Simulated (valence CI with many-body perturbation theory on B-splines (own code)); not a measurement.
## E1 line list for Sg³⁺

Computed by configuration interaction combined with many-body perturbation theory (CI+MBPT): three valence electrons over a frozen Dirac-Fock core [Rn] 5f14, a basis of 9 s, 9 p, 10 d, 8 f, 5 g, 3 h, 1 i functions for each j, with the one-electron correlation potential Σ1, the two-electron term Σ2, the three-electron term Σ3, Breit, model QED; selected CI, second order for the rest, scaled by the run's own slope (own B-spline code, finite nucleus).

No measured spectrum was set against this ion. As an estimate, terms of the open shell hold to 2 to 4 % of their energy, and close levels can change places; different configurations can be misplaced against each other by 1,000 to 8,000 cm⁻¹. Core correlation moves these levels by up to 16000 cm⁻¹, and in measured spectra 5 to 20 % of such shifts remained as error; rates that hang on mixing are uncertain with them.

Lines 201 to 231 of 231 in falling wavelength, among levels below 12.472 eV, chosen from the strongest by gf and those to the six lowest levels. Wavelengths and rates use the calculated energies, so an error of 2000 cm⁻¹ moves a line at 119.4 nm by 2.4 % and its rate by three times that or more. Electric multipoles are in the length gauge, E1 and E2 with the static RPA response of the core. Weak lines are less certain than strong ones. Lines between different terms over intervals too small for the method are left out, as are lines whose strength nearly cancels. The highest levels of a list are the least certain.

Levels are named by their leading jj configuration (3d3/2^4 stands for four electrons in 3d with j = 3/2), which in mixed levels can hold well under half, so a name can repeat and another be missing. Letters in brackets count levels of one name in rising energy.

| λ vac (nm) | Upper | Lower | A (s⁻¹) | S (a.u.) |
| --- | --- | --- | --- | --- |
| 119.4 | (6d3/2^2 7p3/2) J=5/2 [b] | (6d3/2^2 6d5/2) J=3/2 | 7.93e+07 | 3.99e-01 |
| 119.1 | (6d3/2^2 7p3/2) J=3/2 | (6d3/2^2 6d5/2) J=5/2 | 3.21e+08 | 1.07e+00 |
| 118.9 | (6d5/2^2 7p1/2) J=3/2 | (6d3/2^2 6d5/2) J=3/2 | 1.32e+07 | 4.36e-02 |
| 118.7 | (6d3/2 6d5/2 7p1/2) J=5/2 [c] | (6d3/2^3) J=3/2 | 1.24e+07 | 6.16e-02 |
| 118.5 | (6d3/2^2 7p3/2) J=5/2 [a] | (6d3/2^2 6d5/2) J=5/2 | 1.73e+08 | 8.49e-01 |
| 117.0 | (6d3/2^2 7p3/2) J=7/2 [a] | (6d3/2^2 6d5/2) J=5/2 | 3.23e+07 | 2.05e-01 |
| 116.6 | (6d5/2 7s 7p1/2) J=5/2 | (6d3/2^2 7s) J=3/2 | 3.34e+07 | 1.57e-01 |
| 116.4 | (6d5/2 7s 7p1/2) J=7/2 | (6d3/2^2 7s) J=5/2 | 7.41e+07 | 4.62e-01 |
| 116.2 | (6d3/2^2 7p3/2) J=5/2 [b] | (6d3/2^2 6d5/2) J=5/2 | 4.29e+08 | 1.99e+00 |
| 115.9 | (6d3/2 6d5/2 7p1/2) J=3/2 [b] | (6d3/2^3) J=3/2 | 2.65e+07 | 8.13e-02 |
| 115.7 | (6d5/2^2 7p1/2) J=3/2 | (6d3/2^2 6d5/2) J=5/2 | 8.26e+07 | 2.53e-01 |
| 115.1 | (6d3/2^2 7p3/2) J=3/2 | (6d3/2^2 7s) J=5/2 | 6.61e+08 | 1.99e+00 |
| 114.5 | (6d3/2^2 7p3/2) J=5/2 [a] | (6d3/2^2 7s) J=5/2 | 2.66e+08 | 1.18e+00 |
| 113.9 | (6d3/2^2 7p3/2) J=7/2 [b] | (6d3/2^2 6d5/2) J=5/2 | 3.62e+07 | 2.11e-01 |
| 113.2 | (6d3/2^2 7p3/2) J=7/2 [a] | (6d3/2^2 7s) J=5/2 | 8.43e+08 | 4.83e+00 |
| 112.4 | (6d3/2^2 7p3/2) J=3/2 | (6d3/2^2 7s) J=3/2 | 1.77e+09 | 4.95e+00 |
| 112.4 | (6d3/2^2 7p3/2) J=5/2 [b] | (6d3/2^2 7s) J=5/2 | 5.58e+08 | 2.35e+00 |
| 111.9 | (6d5/2^2 7p1/2) J=3/2 | (6d3/2^2 7s) J=5/2 | 3.60e+07 | 9.97e-02 |
| 111.8 | (6d3/2^2 7p3/2) J=5/2 [a] | (6d3/2^2 7s) J=3/2 | 4.30e+08 | 1.78e+00 |
| 111.5 | (7s^2 7p1/2) J=1/2 | (6d3/2^2 7s) J=3/2 | 1.60e+07 | 2.18e-02 |
| 110.3 | (6d3/2^2 7p3/2) J=7/2 [b] | (6d3/2^2 7s) J=5/2 | 5.40e+08 | 2.86e+00 |
| 109.9 | (6d3/2^2 7p3/2) J=1/2 | (6d3/2^2 7s) J=3/2 | 1.87e+09 | 2.44e+00 |
| 109.8 | (6d3/2^2 7p3/2) J=5/2 [b] | (6d3/2^2 7s) J=3/2 | 4.58e+08 | 1.80e+00 |
| 109.8 | (6d5/2 7s 7p1/2) J=5/2 | (6d3/2^3) J=3/2 | 1.19e+07 | 4.66e-02 |
| 109.4 | (6d5/2^2 7p1/2) J=3/2 | (6d3/2^2 7s) J=3/2 | 1.01e+08 | 2.61e-01 |
| 106.1 | (6d3/2^2 7p3/2) J=3/2 | (6d3/2^3) J=3/2 | 2.65e+08 | 6.24e-01 |
| 105.6 | (6d3/2^2 7p3/2) J=5/2 [a] | (6d3/2^3) J=3/2 | 3.96e+06 | 1.38e-02 |
| 105.3 | (7s^2 7p1/2) J=1/2 | (6d3/2^3) J=3/2 | 1.16e+07 | 1.33e-02 |
| 103.8 | (6d3/2^2 7p3/2) J=1/2 | (6d3/2^3) J=3/2 | 1.46e+09 | 1.61e+00 |
| 103.8 | (6d3/2^2 7p3/2) J=5/2 [b] | (6d3/2^3) J=3/2 | 1.02e+07 | 3.39e-02 |
| 103.4 | (6d5/2^2 7p1/2) J=3/2 | (6d3/2^3) J=3/2 | 3.14e+07 | 6.85e-02 |

Timing: the calculation behind this needed 3 min on one thread of Intel Xeon at 2.3 GHz. The host was shared, so the time is rough.
